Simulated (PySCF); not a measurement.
C4H8NO2Si (doublet state).
SMILES with atom numbers: `[H]/[C:1]=[N:2]\[CH:3]1[O:4][CH2:5][SiH2:6][CH2:7][O:8]1` (hydrogens: H9 on C1; H10 on C3; H11, H12 on C5; H13, H14 on Si6; H15, H16 on C7)

Geometry (GFN2-xTB, Å), atoms numbered from 1 in this order:
```
atom  x, y, z in Å
C1     2.6274   -0.9056    0.6231
N2     1.5890   -0.8418    0.0007
C3     0.9735    0.1899   -0.8404
O4    -0.0402   -0.3606   -1.5897
C5    -1.0556   -1.0390   -0.8367
Si6   -1.8646    0.2471    0.3175
C7    -0.2801    1.0776    0.9920
O8     0.6389    1.3010   -0.0854
H9     3.4740   -0.2472    0.7619
H10    1.7086    0.5557   -1.5757
H11   -0.5904   -1.8672   -0.2891
H12   -1.7212   -1.4584   -1.5905
H13   -2.6093   -0.3885    1.4035
H14   -2.6261    1.2130   -0.4740
H15   -0.4428    2.0696    1.4138
H16    0.2114    0.4634    1.7576
```

The hyperfine couplings belong to this conformer and change with its torsions.

Computed with PySCF 2.14.0, UKS B3LYP, pcH-1 on C H N O Si, non-relativistic, mean-field spin-orbit, GIAO. Geometry: GFN2-xTB, one conformer, isolated molecule. GFN2-xTB frequencies show an imaginary mode (40i cm⁻¹), so this geometry is no minimum at that level. The geometry wasn't refined by DFT: couplings that depend on bond lengths, twists or pyramidal angles can differ widely from those at the functional's own minimum. Stability of the SCF solution: not tested.

**Question.** Give the principal g shifts and their parts.

**Answer.** 
```json
{"Δg (ppm)": "relativistic mass correction", "1": "-182", "2": "-182", "3": "-182"}
{"Δg (ppm)": "gauge correction", "1": "19", "2": "34", "3": "-41"}
{"Δg (ppm)": "orbital Zeeman/spin–orbit", "1": "-3018", "2": "146", "3": "1298"}
{"Δg (ppm)": "total", "1": "-3181", "2": "-2", "3": "1075"}
```

So g = 1.99914, 2.00232, 2.00339 and g_iso = 2.00162; the tensor is rhombic: the two nearest values differ by 25 % of g3 − g1. Axes: g1 points within 3° of the C1–N2 bond.

**Question.** At 9.616 GHz, how far is the centre of the isotropic spectrum from where a free electron (g = 2.002319) resonates?

**Answer.** B = hν/(g μB) with μB/h = 13.99624 MHz/mT gives 343.12 mT for the free electron and 343.24 mT at g_iso, 0.12 mT higher.

**Question.** What effective moment and Curie constant follow for a powder?

**Answer.** With the mean of g² = 4.0065 and S(S+1) = 0.75: μ_eff = √(⟨g²⟩S(S+1)) = 1.733 μB and χT = 0.12505·⟨g²⟩·S(S+1) = 0.376 cm³ K/mol (cgs; spin-Hamiltonian part alone).

**Question.** In a frozen sample, at which fields do the three g values resonate at 9.5, 34, 94 and 263 GHz (hyperfine left aside), and which band first spreads them over more than twice a line width of 1.0 mT?

**Answer.** 
| band | GHz | B(g3) mT | B(g2) mT | B(g1) mT | spread mT |
| --- | --- | --- | --- | --- | --- |
| X | 9.5 | 338.80 | 338.98 | 339.52 | 0.72 |
| Q | 34.0 | 1212.55 | 1213.21 | 1215.13 | 2.58 |
| W | 94.0 | 3352.35 | 3354.16 | 3359.49 | 7.14 |
| J | 263.0 | 9379.46 | 9384.50 | 9399.43 | 19.97 |

The spread grows in proportion to the frequency. Q band is the first where it exceeds 2.0 mT.

The largest Mulliken spin populations are on C1 (+0.68), N2 (+0.14), H9 (+0.09) and C3 (+0.06). C1 is the only atom above +0.15.

The HOMO–LUMO gaps are 4.51 eV among the α and 5.18 eV among the β orbitals.

Timing: the PySCF run behind this (16 atoms in its input) took 55 s of wall time on one thread of AMD EPYC 9R45, with a peak memory of 0.97 GiB. The host was shared, so the time is rough.
